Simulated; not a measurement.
`C[Si](C)(N)O` and `C[Si](C)(N)S` differ in one element.

PBE0-D4/def2-TZVP geometries, multiplicity 1. Each molecule was computed in one conformer, which needn't be the lowest.

```json
{"property": "HOMO–LUMO gap (PBE0/def2-TZVPP) / eV", "`C[Si](C)(N)O`": "8.03"}
{"property": "LUMO energy (B3LYP/def2-TZVPP) / eV", "`C[Si](C)(N)O`": "0.42"}
{"property": "HOMO energy (ωB97M-V/def2-TZVPP) / eV", "`C[Si](C)(N)O`": "-9.63"}
{"property": "HOMO–LUMO gap (B3LYP/def2-TZVPP) / eV", "`C[Si](C)(N)O`": "7.44"}
{"property": "HOMO energy (B3LYP/def2-TZVPP) / eV", "`C[Si](C)(N)O`": "-7.02"}
{"property": "HOMO energy (PBE/def2-TZVPP) / eV", "`C[Si](C)(N)O`": "-5.80"}
```

Q: What does the change do to each property? (Best estimate.)

A: Computed: 
```json
{"property": "HOMO–LUMO gap (PBE0/def2-TZVPP) / eV", "`C[Si](C)(N)S`": "7.38", "shift": "-0.65"}
{"property": "LUMO energy (B3LYP/def2-TZVPP) / eV", "`C[Si](C)(N)S`": "0.13", "shift": "-0.29"}
{"property": "HOMO energy (ωB97M-V/def2-TZVPP) / eV", "`C[Si](C)(N)S`": "-9.16", "shift": "0.47"}
{"property": "HOMO–LUMO gap (B3LYP/def2-TZVPP) / eV", "`C[Si](C)(N)S`": "6.83", "shift": "-0.61"}
{"property": "HOMO energy (B3LYP/def2-TZVPP) / eV", "`C[Si](C)(N)S`": "-6.70", "shift": "0.32"}
{"property": "HOMO energy (PBE/def2-TZVPP) / eV", "`C[Si](C)(N)S`": "-5.70", "shift": "0.10"}
```

With PBE0 the HOMO rises by 0.31 eV and the LUMO falls by 0.34 eV, so the gap narrows by about 0.65 eV. PBE moves the HOMO by 0.10 eV and ωB97M-V by 0.47 eV.

B3LYP here is the variant with VWN-RPA as its local correlation; programs differ in this.

Positive LUMOs are unbound, so they and the gaps depend on the basis.

Wall-clock times of runs on species here (14 atoms): PBE0-D4/def2-TZVPP single point (2 runs), 2 to 4.9 s each on 2 to 4 threads, plus one NVIDIA H100 GPU for one of the runs; PBE0-D4/def2-TZVP relaxation (2 runs), 17 s to 2.1 min each on 2 to 4 threads, plus one NVIDIA H100 GPU for one of the runs. They ran on AMD EPYC 7R13 or Arm Neoverse V1. The hosts and some GPUs were shared, so the times are rough. The program was a development build.
